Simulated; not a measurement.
Species: Pa V. Configuration: [Rn] 5f1.

Method: Dirac Kohn-Sham, LDA (Slater exchange, Perdew-Wang correlation), spin-unpolarised, spherical densities, finite nucleus; open shells are shared between the two j in proportion to 2j + 1; Fermi nuclear charge, rms radius 5.6995 fm; computed with a radial shooting solver on a logarithmic mesh with Libxc functionals.

Energy parts (eV):
total: -742059.13
kinetic: 902062.34
electron-nucleus: -1906044.98
Hartree: 274272.30
exchange-correlation: -12348.80

Orbitals (lengths in bohr, moments of r in powers of bohr; r(90%) holds 90 % of the orbital's charge):
[
 {"orbital": "1s1/2", "occ.": "2", "eigenvalue (eV)": "-112583.7", "r(90%)": "0.0257", "small-component weight": "1.24e-01"},
 {"orbital": "2s1/2", "occ.": "2", "eigenvalue (eV)": "-20973.58", "r(90%)": "0.0909", "small-component weight": "2.92e-02"},
 {"orbital": "2p1/2", "occ.": "2", "eigenvalue (eV)": "-20243.89", "r(90%)": "0.0788", "small-component weight": "2.93e-02"},
 {"orbital": "2p3/2", "occ.": "4", "eigenvalue (eV)": "-16622.74", "r(90%)": "0.0922", "small-component weight": "2.49e-02"},
 {"orbital": "3s1/2", "occ.": "2", "eigenvalue (eV)": "-5302.334", "r(90%)": "0.221", "small-component weight": "9.99e-03"},
 {"orbital": "3p1/2", "occ.": "2", "eigenvalue (eV)": "-4965.294", "r(90%)": "0.213", "small-component weight": "9.96e-03"},
 {"orbital": "3p3/2", "occ.": "4", "eigenvalue (eV)": "-4133.609", "r(90%)": "0.238", "small-component weight": "8.66e-03"},
 {"orbital": "3d3/2", "occ.": "4", "eigenvalue (eV)": "-3587.926", "r(90%)": "0.213", "small-component weight": "8.55e-03"},
 {"orbital": "3d5/2", "occ.": "6", "eigenvalue (eV)": "-3418.017", "r(90%)": "0.220", "small-component weight": "8.23e-03"},
 {"orbital": "4s1/2", "occ.": "2", "eigenvalue (eV)": "-1368.166", "r(90%)": "0.467", "small-component weight": "3.61e-03"},
 {"orbital": "4p1/2", "occ.": "2", "eigenvalue (eV)": "-1215.995", "r(90%)": "0.471", "small-component weight": "3.52e-03"},
 {"orbital": "4p3/2", "occ.": "4", "eigenvalue (eV)": "-1000.118", "r(90%)": "0.521", "small-component weight": "3.01e-03"},
 {"orbital": "4d3/2", "occ.": "4", "eigenvalue (eV)": "-754.4171", "r(90%)": "0.531", "small-component weight": "2.80e-03"},
 {"orbital": "4d5/2", "occ.": "6", "eigenvalue (eV)": "-714.5687", "r(90%)": "0.546", "small-component weight": "2.68e-03"},
 {"orbital": "4f5/2", "occ.": "6", "eigenvalue (eV)": "-391.6583", "r(90%)": "0.559", "small-component weight": "2.34e-03"},
 {"orbital": "4f7/2", "occ.": "8", "eigenvalue (eV)": "-381.3821", "r(90%)": "0.567", "small-component weight": "2.29e-03"},
 {"orbital": "5s1/2", "occ.": "2", "eigenvalue (eV)": "-331.0457", "r(90%)": "0.964", "small-component weight": "1.15e-03"},
 {"orbital": "5p1/2", "occ.": "2", "eigenvalue (eV)": "-272.2077", "r(90%)": "1.01", "small-component weight": "1.06e-03"},
 {"orbital": "5p3/2", "occ.": "4", "eigenvalue (eV)": "-221.5070", "r(90%)": "1.12", "small-component weight": "8.88e-04"},
 {"orbital": "5d3/2", "occ.": "4", "eigenvalue (eV)": "-134.8348", "r(90%)": "1.29", "small-component weight": "7.00e-04"},
 {"orbital": "5d5/2", "occ.": "6", "eigenvalue (eV)": "-127.3162", "r(90%)": "1.33", "small-component weight": "6.62e-04"},
 {"orbital": "5f5/2", "occ.": "0.428571", "eigenvalue (eV)": "-38.4916", "r(90%)": "2.16", "small-component weight": "3.08e-04"},
 {"orbital": "5f7/2", "occ.": "0.571429", "eigenvalue (eV)": "-37.6357", "r(90%)": "2.20", "small-component weight": "2.97e-04"},
 {"orbital": "6s1/2", "occ.": "2", "eigenvalue (eV)": "-81.2677", "r(90%)": "2.09", "small-component weight": "2.92e-04"},
 {"orbital": "6p1/2", "occ.": "2", "eigenvalue (eV)": "-63.6781", "r(90%)": "2.32", "small-component weight": "2.41e-04"},
 {"orbital": "6p3/2", "occ.": "4", "eigenvalue (eV)": "-54.4341", "r(90%)": "2.59", "small-component weight": "1.95e-04"}
]

The highest occupied level is 5f7/2 at -37.636 eV. Summed over all electrons, <r^2> = 47.44 bohr^2, which gives a Langevin (diamagnetic) susceptibility term of -37.6 x 10^-6 cm^3/mol. The density falls to 0.001 e/bohr^3 at r = 3.47 bohr.

Run time: the calculation behind this took 0.18 s on one thread (processor not recorded).
